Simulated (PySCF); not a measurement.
Trends in electronic spectra. Theory: TDDFT CAM-B3LYP/def2-SVPD, vertical, gas phase, core orbitals frozen in the response in PySCF. Geometries: PBE0-D3(BJ)/def2-SVP; one conformer of each isolated species. Triplets are in the Tamm–Dancoff approximation.

Task: Rank by computed S1–T1 gap, highest first.
A. `C=CNC=O`
B. `C=CC(N)=O`
C. `C(=O)=CCC#C`
D. `C[C@H](O)C#N`
E. `CC(C)C(=O)Cl`
F. `ClB1OCCO1`

Result: A (1.61 eV), D (1.20 eV), B (0.95 eV), E (0.52 eV), C (0.35 eV), F (0.19 eV).

| SMILES | S1−T1 (eV) | S1 (eV) | T1 (eV) | S1 mainly | T1 mainly | f(S1) |
| --- | --- | --- | --- | --- | --- | --- |
| C=CNC=O | 1.61 | 5.43 | 3.82 | H-1→L (82%) | H→L (86%) | 0.001 |
| C[C@H](O)C#N | 1.20 | 7.40 | 6.20 | H→L (22%) | H-2→L+1 (14%) | 0.003 |
| C=CC(N)=O | 0.95 | 4.85 | 3.90 | H→L (93%) | H-2→L (48%) | 0.000 |
| CC(C)C(=O)Cl | 0.52 | 5.16 | 4.65 | H→L (94%) | H→L (93%) | 0.000 |
| C#CCC=C=O | 0.35 | 3.59 | 3.23 | H→L (95%) | H→L (94%) | 0.000 |
| ClB1OCCO1 | 0.19 | 7.42 | 7.23 | H→L (90%) | H→L (84%) | 0.000 |

H and L stand for HOMO and LUMO. For `C=CNC=O`, `C[C@H](O)C#N` and `C=CC(N)=O` the leading configurations of S1 and T1 differ. Singlets come from full response and triplets from the Tamm–Dancoff approximation.

Timing: 6 timed runs behind this (TDDFT CAM-B3LYP/def2-SVPD; inputs of 10 to 13 atoms) took 24 s to 3 min of wall time each (median 1.7 min), on one thread of Arm Neoverse V1 or Arm Neoverse V2 (where recorded). Some hosts were shared with other jobs, which can slow a run.
